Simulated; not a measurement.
A set of 12 reactions (ligand exchange), with CCSD(T)/CBS values in kJ/mol:

```tsv
reaction	ΔE
`[AlH2][SiH2][SiH2][GaH2]` + CH₃OH → `CO[SiH2][AlH2]` + `[SiH3][GaH2]`	-50.4
`CC[O][Ga]([CH3])[F]` + H₂S → `[CH3][Ga]([F])[SH]` + `CCO`	-27.3
`[F][Ge]([Cl])([Cl])[I]` + `CC(C)(C)N` → `CC(C)(C)[NH][Ge]([F])([Cl])[Cl]` + HI	42.1
`C[CH2][GeH]([SiH3])[Cl]` + `S[SiH]1CO1` → `[SiH3]S[SiH]1CO1` + `C[CH2][GeH2][Cl]`	-43.1
`F[Si]1([SiH3])[CH2][AlH]1` + `O[AsH2]` → `O[AsH][SiH3]` + `F[SiH]1[CH2][AlH]1`	-15.9
`F[SiH](Cl)[NH][GeH2][Cl]` + `N=CS` → `S/C=[N]/[GeH2][Cl]` + `N[SiH](F)Cl`	10.3
`[AlH2][CH2]CI` + `C[SiH2]BN` → `C[SiH2]B[NH][AlH2]` + `CCI`	-82.0
`C#CO[CH2][AlH][CH3]` + `[SiH3][TeH]` → `[CH3][AlH][Te][SiH3]` + `C#COC`	-119.1
`C[O][InH][Br]` + `O[SiH3]` → `[SiH3][O][InH][Br]` + CH₃OH	-20.6
`[CH3][AlH][SnH2][SiH3]` + `OB(S)S` → `[SiH3]OB(S)S` + `[CH3][AlH][SnH3]`	-53.7
`C=[CH][Al]([CH3])[SiH3]` + HBr → `[CH3][Al]([SiH3])[Br]` + `C=C`	-168.1
`CC[SiH2]C` + NH₃ → `CC[SiH2]N` + CH₄	-51.9
```

Calculated with an electronic-structure code (gas phase, PBE0-D4/def2-TZVP geometries, no zero-point term in ΔE). CCSD(T)/CBS is the MP2 limit (def2-TZVPP, def2-QZVPP) plus CCSD(T) − MP2 in def2-TZVPP, frozen cores. This one scheme is used for every species. DFT in def2-TZVPP. B3LYP here is the variant with VWN-RPA as its local correlation; programs differ in this. Elements past krypton have def2 core potentials. For As, Br, Ga, Ge, I, In, Sn, Te outer-core shells are correlated without core-valence functions, which leaves a few kJ/mol of doubt a bond. Scalar relativity is left out up to krypton. One conformer a species, not always the lowest.

**Question.** Give the mean, mean absolute and largest difference (level minus CCSD(T)/CBS, kJ/mol) for: PBE-D4, r2SCAN-D4, B3LYP-D4, ωB97M-V, B2PLYP, PBE, r2SCAN, PBE0, MP2/def2-TZVPP, SCS-MP2/def2-TZVPP, CCSD/def2-TZVPP, CCSD(T)/def2-TZVPP, MP2/CBS(def2), CCSD/CBS(def2). (Estimate.)

**Answer.** The calculation gave: 
| level | mean | mean absolute | largest |
| --- | --- | --- | --- |
| PBE-D4 | 7.9 | 9.8 | 22.2 |
| r2SCAN-D4 | 2.4 | 3.9 | 10.3 |
| B3LYP-D4 | 0.4 | 2.8 | -5.4 |
| ωB97M-V | 0.0 | 2.7 | 10.1 |
| B2PLYP | -1.5 | 3.5 | -9.3 |
| PBE | 7.6 | 10.5 | 18.9 |
| r2SCAN | 2.4 | 4.3 | 10.1 |
| PBE0 | 4.0 | 6.9 | 15.2 |
| MP2/def2-TZVPP | -2.2 | 2.9 | -4.9 |
| SCS-MP2/def2-TZVPP | -3.4 | 4.6 | -12.9 |
| CCSD/def2-TZVPP | -1.3 | 2.9 | -7.6 |
| CCSD(T)/def2-TZVPP | 0.2 | 2.8 | -9.0 |
| MP2/CBS(def2) | -2.4 | 3.5 | -9.2 |
| CCSD/CBS(def2) | -1.5 | 1.9 | -5.1 |

The largest T1 diagnostic in the set is 0.014, for `[AlH2][SiH2][SiH2][GaH2]` (customary mark 0.02).

CCSD(T)/CBS is a level of theory with its own doubt, and the functionals carry their triple-zeta basis error, so these figures describe this set and don't rank the functionals.

Wall times of runs on species here (2 to 19 atoms): PBE-D4/def2-TZVPP single point (47 runs), 0.2 to 8 s each on 2 to 6 threads, plus one NVIDIA H100 GPU for 3 of the runs; r2SCAN-D4/def2-TZVPP single point (47 runs), 0.45 to 13 s each on 2 to 6 threads, plus one NVIDIA H100 GPU for 3 of the runs; MP2/def2-QZVPP single point (37 runs), 3.3 to 43 s each on 2 to 6 threads, plus one NVIDIA H100 GPU for 6 of the runs; PBE0-D4/def2-TZVP vibrational analysis (30 runs), 1.7 s to 5.1 min each on 2 to 4 threads, plus one NVIDIA H100 GPU for one of the runs. They ran on various AMD EPYC, Arm Neoverse and Intel Xeon processors (where recorded). Some hosts and some GPUs were shared, so the times are rough. The program was a development build.
